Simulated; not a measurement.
Total energies of Si(NCO)4 (SiC₄N₄O₄) from the program at PBE0-D4/def2-TZVP, gas phase (1 Eh = 27.2114 eV = 2625.5 kJ/mol). The reference geometry is relaxed at r2SCAN-D4/def2-SVP.

```json
{"state": "charge 0 singlet", "geometry": "reference", "energy (Eh)": "-961.47196"}
{"state": "charge 1 doublet", "geometry": "reference", "energy (Eh)": "-961.07805"}
{"state": "charge 1 doublet", "geometry": "relaxed at r2SCAN-D4/def2-SVP", "energy (Eh)": "-961.08016"}
{"state": "charge -1 doublet", "geometry": "reference", "energy (Eh)": "-961.43969"}
{"state": "free Si atom (triplet)", "geometry": "–", "energy (Eh)": "-289.24943"}
{"state": "free N atom (quartet)", "geometry": "–", "energy (Eh)": "-54.54382"}
{"state": "free C atom (triplet)", "geometry": "–", "energy (Eh)": "-37.80537"}
{"state": "free O atom (triplet)", "geometry": "–", "energy (Eh)": "-75.01860"}
```

Single mean-field runs in def2-TZVP are fitted with def2-universal-jkfit.

(1) Work out the vertical ionisation energy to the doublet.

(2) Work out the vertical electron affinity, to the doublet.

(3) Give the fundamental gap IE − EA, the Mulliken electronegativity (IE + EA)/2 and the hardness (IE − EA)/2.

(4) How much does the charge 1 doublet relax, and what is the adiabatic ionisation energy?

(5) What is the binding energy per atom against free atoms?

(1) E(charge 1 doublet) − E(charge 0 singlet) = -961.07805 − (-961.47196) = 0.39391 Eh = 10.72 eV. For comparison, −ε of the highest occupied level is 9.14 eV at this level, 1.58 eV less.

(2) E(charge 0 singlet) − E(charge -1 doublet) = -961.47196 − (-961.43969) = -0.03227 Eh = -0.88 eV; negative, so the extra electron isn't bound. The basis lacks diffuse functions, which makes affinities too small.

(3) From the values in Eh: IE − EA = 0.39391 − (-0.03227) = 0.42618 Eh = 11.60 eV; (IE + EA)/2 = 4.92 eV; (IE − EA)/2 = 5.80 eV. The HOMO–LUMO gap of the same run is 8.52 eV, 3.08 eV smaller than the fundamental gap.

(4) Relaxation: -961.07805 − (-961.08016) = 0.00211 Eh = 0.06 eV. Adiabatic ionisation energy: 0.39180 Eh = 10.66 eV, without zero-point energy. 

(5) Atoms: 1 × (-289.24943) + 4 × (-54.54382) + 4 × (-37.80537) + 4 × (-75.01860) = -958.72059 Eh. Binding: -958.72059 − (-961.47196) = 2.75137 Eh = 74.87 eV, or 5.76 eV for each of 13 atoms (no zero-point energy, no counterpoise term).

At PBE0-D4/def2-TZVP the highest occupied level of the charge -1 doublet lies above zero (up to 2.41 eV). By energy differences it is unbound by 0.88 eV (vertical, against the charge 0 singlet, at PBE0-D4/def2-TZVP) and held by the finite basis.

Timing: 4 timed runs behind this (PBE0-D4/def2-TZVP single point; inputs of 13 atoms) took 2.2 to 6 s of wall time each, on one NVIDIA H100 GPU, with 2 threads of AMD EPYC 7R13. Launch command: `dft run in.yaml --threads 2 --pin off --events-out ev --progress --plain --max-ram 31744MiB --backend cuda --devices 0, --max-vram 18GiB`. The hosts and some GPUs were shared with other jobs. The program was a development build.
